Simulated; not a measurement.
Values are calculated unless marked as measured or tabulated.
Neutral curium inside a hard spherical wall (all orbitals vanish at R), configuration held at [Rn] 5f7 6d1 7s2 and not refilled when levels cross. Level of theory: scalar-relativistic Kohn-Sham, PBE, spin-unpolarised, spherical densities, finite nucleus; Fermi nuclear charge, rms radius 5.8153 fm (a radial shooting solver on a logarithmic mesh with Libxc functionals). Eigenvalues in eV, with the zero of energy where the potential of the charges vanishes at infinity; a dash marks a level that is unbound or too diffuse for the functional's potential to be trusted. A positive occupied level is held by the wall or, in an anion where self-interaction has pushed it up, behind a barrier. The pressure on the wall is -dE/dV.

R (bohr) = free: E (hartree) -31199.2370; kinetic (hartree) 37332.735; e(6p) -25.969; e(5f) -6.824; e(7s) -4.516; e(6d) -2.016; e(7p, empty) -1.117; e(7d, empty) -; pressure (GPa) 0
R (bohr) = 20: E (hartree) -31199.2370; kinetic (hartree) 37332.735; e(6p) -25.969; e(5f) -6.824; e(7s) -4.516; e(6d) -2.016; e(7p, empty) -1.116; e(7d, empty) 0.691; pressure (GPa) < 0.0001
R (bohr) = 10: E (hartree) -31199.2349; kinetic (hartree) 37332.754; e(6p) -25.818; e(5f) -6.672; e(7s) -4.405; e(6d) -1.881; e(7p, empty) -0.750; e(7d, empty) 3.205; pressure (GPa) 0.0476
R (bohr) = 8: E (hartree) -31199.2222; kinetic (hartree) 37332.845; e(6p) -25.341; e(5f) -6.188; e(7s) -3.997; e(6d) -1.443; e(7p, empty) 0.161; e(7d, empty) 6.042; pressure (GPa) 0.534
R (bohr) = 6: E (hartree) -31199.1284; kinetic (hartree) 37333.342; e(6p) -23.664; e(5f) -4.459; e(7s) -2.062; e(6d) 0.268; e(7p, empty) 3.780; e(7d, empty) 14.048; pressure (GPa) 7.17
R (bohr) = 5: E (hartree) -31198.9275; kinetic (hartree) 37334.248; e(6p) -21.719; e(5f) -2.365; e(7s) 1.128; e(6d) 2.599; e(7p, empty) 9.240; e(7d, empty) 23.922; pressure (GPa) 31.6
R (bohr) = 3.5: E (hartree) -31197.2538; kinetic (hartree) 37341.457; e(6p) -13.431; e(5f) 7.022; e(7s) 20.884; e(6d) 14.363; e(7p, empty) 38.822; e(7d, empty) 67.371; pressure (GPa) 549
R (bohr) = 2.5: E (hartree) -31188.6871; kinetic (hartree) 37375.307; e(6p) 12.908; e(5f) 33.155; e(7s) 92.088; e(6d) 52.583; e(7p, empty) 129.51; e(7d, empty) 180.35; pressure (GPa) 7580
R (bohr) = 2: E (hartree) -31169.3253; kinetic (hartree) 37444.308; e(6p) 60.811; e(5f) 70.354; e(7s) 213.37; e(6d) 118.84; e(7p, empty) 271.86; e(7d, empty) 343.90; pressure (GPa) 39700

Cost: 9 timed runs behind this needed 0.15 to 0.18 s of wall time each (median 0.17 s), on one thread (processor not recorded).
